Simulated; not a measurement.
Reactions of CH₇ClSi₂, SMILES `C[SiH2][SiH2]Cl`.

Program: an electronic-structure code. Geometries: PBE0-D4/def2-TZVP. ΔE: electronic, gas phase. CCSD(T)/CBS is the MP2 limit (def2-TZVPP, def2-QZVPP) plus CCSD(T) − MP2 in def2-TZVPP, frozen cores. This one scheme is used for every species. DFT in def2-TZVPP. B3LYP here is the variant with VWN-RPA as its local correlation; programs differ in this. No spin–orbit coupling; open shells (•) take unrestricted orbitals. def2 core potentials past Kr. For Ge, Sb outer-core shells are correlated without core-valence functions, which leaves a few kJ/mol of doubt a bond. Scalar relativity is left out up to krypton. One conformer a species, not always the lowest. Close contacts that the SMILES don't draw, and that count in the energies: Cl···Al 2.53 Å in `[AlH2][SiH2][SiH2]Cl`.

| reaction | B3LYP-D4 (kcal/mol) | B2PLYP (kcal/mol) | CCSD(T)/CBS(def2) (kcal/mol) |
| --- | --- | --- | --- |
| `C[SiH2][SiH2]Cl` + `CC[NH][AlH2]` → `[AlH2][SiH2][SiH2]Cl` + `CCNC` | 32.5 | 33.7 | 31.7 |
| `C[SiH2][SiH2]Cl` + `OC(F)F` → `C[SiH2]OC(F)F` + `[SiH3]Cl` | -20.2 | -21.7 | -20.6 |
| `C[SiH2][SiH2]Cl` + `C#C[Si](Cl)(Cl)Cl` → `C#C[SiH2][SiH2]C` + `Cl[Si](Cl)(Cl)Cl` | 0.4 | 0.6 | 0.4 |
| `C[SiH2][SiH2]Cl` + `BS` → `BS[SiH2][SiH2]C` + HCl | 10.1 | 11.1 | 9.4 |
| `C[SiH2][SiH2]Cl` + `O[C](F)(F)[AlH2]` → `C[SiH2][SiH2][AlH2]` + `OC(F)(F)Cl` | 31.1 | 31.3 | 30.4 |
| `C[SiH2][SiH2]Cl` + `CN[SiH2]F` → `CN([SiH2]F)[SiH2]Cl` + `C[SiH3]` | -15.4 | -16.0 | -16.4 |
| `C[SiH2][SiH2]Cl` + `C[NH][GeH2][Cl]` → `C[N]([SiH2]Cl)[GeH2][Cl]` + `C[SiH3]` | -16.3 | -16.9 | -17.2 |
| `C[SiH2][SiH2]Cl` + `C[O][SbH][SiH3]` → `CO[SiH2][SiH2]Cl` + `[CH3][SbH][SiH3]` | -15.2 | -16.3 | -16.4 |
| `C[SiH2][SiH2]Cl` → `[CH3]`• + `[SiH2][SiH2]Cl`• | 86.4 | 86.6 | 90.6 |

Largest T1 diagnostic: 0.015, for `BS`.

Wall times of runs on species here (2 to 14 atoms): PBE0-D4/def2-TZVPP single point (26 runs), 0.2 to 8.5 s each on 2 to 4 threads, plus one NVIDIA H100 GPU for 2 of the runs; PBE0-D4/def2-TZVP vibrational analysis (20 runs), 1.5 s to 7.8 min each on 2 to 4 threads. They ran on various AMD EPYC, Arm Neoverse and Intel Xeon processors (where recorded). Some hosts and some GPUs were shared, so the times are rough. The program was a development build.
